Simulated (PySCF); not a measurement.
## Eu(ox) at several levels of theory

Computed with PySCF 2.14.0 (density fitting, no spin-orbit coupling) at the geometry relaxed with PBE0:

```xyz
7
Eu(ox) (singlet in the valence; each metal's 4f electrons, 7 of them, lie in its core potential, out of spins and levels)
Eu    0.0000    0.0000   -0.8208
O     1.3081    0.0000    0.9469
O    -1.3081    0.0000    0.9469
C     0.7911    0.0000    2.1612
C    -0.7911    0.0000    2.1612
O     1.4062    0.0000    3.1921
O    -1.4062    0.0000    3.1921
```

```
level                                              basis    state  HOMO (eV)  gap (eV)  charge on Eu1 (e)  population of f-type functions on Eu1 (polarisation alone where 4f lies in the core)  dipole about the centre of mass (D)  largest force component (eV/Å)
 PBE0  Eu lcecp-0-SVP with ECP53, O def2-SVP, C def2-SVP  singlet          –         –               1.05                                                                                  0.04                                14.67                            0.01
 BLYP                                           the same  singlet          –         –               0.86                                                                                  0.03                                13.12                            1.29
M06-L                                           the same  singlet          –         –               1.11                                                                                  0.03                                14.88                            0.49
```

In the lcecp rows the 4f levels are missing from HOMO and gap, and the state counts the valence alone.

Charges are Mulliken's, which hang on the basis. The relaxation used the grid (50, 194), these runs (75, 302) or, all-electron (x2c bases, spin-free X2C Hamiltonian), (99, 590).

Problem. What does PBE0 with Eu lcecp-0-TZVP with ECP53, O def2-TZVP, C def2-TZVP give here?

Solution. state singlet, charge on Eu1 (e) 1.24, population of f-type functions on Eu1 (polarisation alone where 4f lies in the core) 0.04, dipole about the centre of mass (D) 15.42, largest force component (eV/Å) 0.33. Time: 25 s on 2 threads of Arm Neoverse V1 (shared host), from free ions and atoms.

An lcecp potential fixes the number of 4f electrons, so in runs with it no electron can move into or out of that shell.
